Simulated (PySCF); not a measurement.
Start geometry of `CS(=O)(=O)c1ccsc1` from GFN2-xTB (Å):
```
atom  x, y, z in Å
C1    -2.1060    0.6652    0.2783
S2    -1.2249   -0.7865   -0.3671
O3    -1.5916   -1.9316    0.4185
O4    -1.4131   -0.8402   -1.7896
C5     0.4796   -0.3928   -0.0280
C6     1.2626    0.4544   -0.8438
C7     2.5165    0.6140   -0.3509
S8     2.7546   -0.2697    1.1076
C9     1.1461   -0.8592    1.0581
H10   -3.1646    0.5105    0.1112
H11   -1.8941    0.7409    1.3369
H12   -1.7600    1.5386   -0.2589
H13    0.8947    0.8927   -1.7524
H14    3.3225    1.1945   -0.7531
H15    0.7733   -1.5228    1.8114
```

**Question.** What comes out of this run: PBE0-D3(BJ)/def2-SVP geometry optimisation, gas phase in PySCF 2.14.0?

**Answer.** 
```
atom  x, y, z in Å
C1    -2.1613    0.2735    0.0467
S2    -1.0798   -1.0077   -0.5659
O3    -1.3462   -2.2117    0.2153
O4    -1.1792   -1.0033   -2.0222
C5     0.5409   -0.4433   -0.1372
C6     1.3129    0.4422   -0.9402
C7     2.5318    0.6916   -0.3712
S8     2.7316   -0.1559    1.1132
C9     1.1776   -0.8586    1.0040
H10   -3.1756   -0.0543   -0.2211
H11   -2.0536    0.3462    1.1359
H12   -1.9203    1.2212   -0.4507
H13    0.9749    0.8416   -1.8964
H14    3.3366    1.3178   -0.7546
H15    0.7980   -1.5530    1.7525
```

The energy falls by 0.117 eV over 8 energy and gradient evaluations, the largest force component goes from 0.0307 to 3.2e-04 Eh/bohr, and the atoms move by 0.071 Å rms after alignment. The bond that changes most is C1–S2 (S-methyl carbon to sulfonyl sulfur), which shortens by 0.032 Å. Bonds longer at the end by more than 0.005 Å: 11 of 15; shorter: 2. Among the angles that change most is O3–S2–O4, from 118.6° to 121.6°. Rotational constants go from 2793, 771.9, 706.8 to 2767, 780.1, 706.6 MHz. The orientation of the end geometry is arbitrary; only internal coordinates are fixed.

The run used 164 basis functions and 57 SCF cycles in all. Hardware: one thread, Arm Neoverse V1, on a shared host. Cost: 2.7 min of wall time.

Stationary, but not proved a minimum. One conformer, not necessarily the lowest.
